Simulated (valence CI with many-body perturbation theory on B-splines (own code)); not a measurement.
E1 transitions of Es84+

Method: relativistic CI+MBPT: five valence electrons over a frozen Dirac-Fock core [Ne], radial functions for each j: 9 s, 9 p, 8 d, 6 f, 3 g, 1 h, with the one-electron correlation potential Σ1, the two-electron term Σ2, the three-electron term Σ3, Breit, model QED; selected CI, second order for the rest (own B-spline code, finite nucleus).

No measured spectrum was set against this ion. As an estimate, large intervals hold to a few tenths of a per cent, small ones and those within an open d or f shell to about a per cent. Among the levels kept, up to 620 cm⁻¹ of a level comes from second order outside the variational space, and about a tenth of that is noise between levels of different J, which matters for small intervals.

Lines 201 to 226 of 226 in falling wavelength, among levels below 191.25 Ry, chosen from the strongest by gf and those to the six lowest levels. Wavelengths and rates use the calculated energies. Electric multipoles are in the length gauge, E1 and E2 with the static RPA response of the core. Weak lines are less certain than strong ones. Lines between different terms over intervals too small for the method are left out, as are lines whose strength nearly cancels. The highest levels of a list are the least certain.

Levels are named by their leading jj configuration (3d3/2^4 stands for four electrons in 3d with j = 3/2), which in mixed levels can hold well under half, so a name can repeat and another be missing. Letters in brackets count levels of one name in rising energy.

| λ vac (Å) | Upper | Lower | A (s⁻¹) | S (a.u.) with core polarisation | S without |
| --- | --- | --- | --- | --- | --- |
| 6.568 | (3s^2 3p1/2 3p3/2 3d3/2) J=5/2 [b] | (3s^2 3p1/2^2 3p3/2) J=3/2 | 4.45e+13 | 3.73e-02 | 3.77e-02 |
| 6.509 | (3s^2 3p1/2 3d3/2 3d5/2) J=5/2 [c] | (3s^2 3p1/2^2 3d5/2) J=5/2 | 7.83e+13 | 6.40e-02 | 6.47e-02 |
| 6.502 | (3s^2 3p1/2 3d3/2 3d5/2) J=7/2 [b] | (3s^2 3p1/2^2 3d5/2) J=5/2 | 6.66e+13 | 7.22e-02 | 7.31e-02 |
| 6.495 | (3s^2 3p1/2 3p3/2 3d3/2) J=1/2 [b] | (3s^2 3p1/2^2 3p3/2) J=3/2 | 6.64e+13 | 1.80e-02 | 1.82e-02 |
| 6.477 | (3s^2 3p1/2 3d3/2^2) J=1/2 | (3s^2 3p1/2^2 3d3/2) J=3/2 | 6.37e+13 | 1.71e-02 | 1.73e-02 |
| 6.473 | (3s^2 3p1/2 3p3/2 3d3/2) J=3/2 [c] | (3s^2 3p1/2^2 3p3/2) J=3/2 | 1.00e+14 | 5.36e-02 | 5.42e-02 |
| 6.465 | (3s^2 3p1/2 3d3/2 3d5/2) J=3/2 [b] | (3s^2 3p1/2^2 3d5/2) J=5/2 | 7.84e+13 | 4.19e-02 | 4.23e-02 |
| 6.448 | (3s^2 3p1/2 3d3/2^2) J=3/2 | (3s^2 3p1/2^2 3d3/2) J=3/2 | 9.88e+13 | 5.23e-02 | 5.29e-02 |
| 5.876 | (3s 3p1/2^2 3p3/2 3d5/2) J=5/2 | (3s^2 3p1/2^2 3d3/2) J=3/2 | 2.64e+08 | 1.59e-07 | 1.60e-07 |
| 5.831 | (3s 3p1/2^2 3p3/2 3d5/2) J=3/2 [a] | (3s^2 3p1/2^2 3d3/2) J=3/2 | 3.40e+11 | 1.33e-04 | 1.35e-04 |
| 5.756 | (3s^2 3p1/2 3d3/2 3d5/2) J=5/2 [a] | (3s^2 3p1/2^2 3d3/2) J=3/2 | 6.66e+07 | 3.76e-08 | 3.83e-08 |
| 5.755 | (3s^2 3p1/2 3p3/2 3d5/2) J=3/2 [a] | (3s^2 3p1/2^2 3p3/2) J=3/2 | 1.59e+11 | 6.00e-05 | 6.06e-05 |
| 5.744 | (3s 3p1/2^2 3p3/2 3d5/2) J=1/2 | (3s^2 3p1/2^2 3d3/2) J=3/2 | 3.85e+10 | 7.20e-06 | 7.27e-06 |
| 5.741 | (3s^2 3p1/2 3p3/2 3d5/2) J=5/2 [a] | (3s^2 3p1/2^2 3p3/2) J=3/2 | 3.24e+10 | 1.81e-05 | 1.84e-05 |
| 5.734 | (3s 3p1/2^2 3p3/2 3d5/2) J=3/2 [b] | (3s^2 3p1/2^2 3d3/2) J=3/2 | 2.08e+10 | 7.76e-06 | 7.84e-06 |
| 5.723 | (3s^2 3p1/2 3d3/2 3d5/2) J=5/2 [b] | (3s^2 3p1/2^2 3d3/2) J=3/2 | 2.66e+09 | 1.48e-06 | 1.50e-06 |
| 5.711 | (3s^2 3p1/2 3d3/2 3d5/2) J=3/2 [a] | (3s^2 3p1/2^2 3d3/2) J=3/2 | 9.29e+10 | 3.42e-05 | 3.46e-05 |
| 5.697 | (3s^2 3p1/2 3d3/2 3d5/2) J=1/2 | (3s^2 3p1/2^2 3d3/2) J=3/2 | 1.97e+09 | 3.60e-07 | 3.63e-07 |
| 5.683 | (3s^2 3p1/2 3p3/2 3d5/2) J=5/2 [b] | (3s^2 3p1/2^2 3p3/2) J=3/2 | 7.74e+09 | 4.21e-06 | 4.24e-06 |
| 5.634 | (3s^2 3p1/2 3p3/2 3d5/2) J=3/2 [b] | (3s^2 3p1/2^2 3p3/2) J=3/2 | 1.18e+11 | 4.18e-05 | 4.22e-05 |
| 5.625 | (3s^2 3p1/2 3p3/2 3d5/2) J=1/2 | (3s^2 3p1/2^2 3p3/2) J=3/2 | 2.70e+11 | 4.75e-05 | 4.80e-05 |
| 5.545 | (3s^2 3p1/2 3d3/2 3d5/2) J=5/2 [c] | (3s^2 3p1/2^2 3d3/2) J=3/2 | 5.86e+09 | 2.96e-06 | 2.99e-06 |
| 5.513 | (3s^2 3p1/2 3d3/2 3d5/2) J=3/2 [b] | (3s^2 3p1/2^2 3d3/2) J=3/2 | 4.10e+10 | 1.36e-05 | 1.37e-05 |
| 5.045 | (3s 3p1/2^2 3d3/2^2) J=3/2 | (3s^2 3p1/2^2 3p3/2) J=3/2 | 1.21e+06 | 3.07e-10 | 3.55e-10 |
| 5.014 | (3s 3p1/2^2 3d3/2^2) J=5/2 | (3s^2 3p1/2^2 3p3/2) J=3/2 | 3.20e+10 | 1.20e-05 | 1.21e-05 |
| 4.950 | (3s 3p1/2^2 3d3/2^2) J=1/2 | (3s^2 3p1/2^2 3p3/2) J=3/2 | 1.32e+07 | 1.58e-09 | 1.86e-09 |

Run time: the calculation behind this took 2.6 min of wall time on one thread of Arm Neoverse V2. The host was shared, so the time is rough.
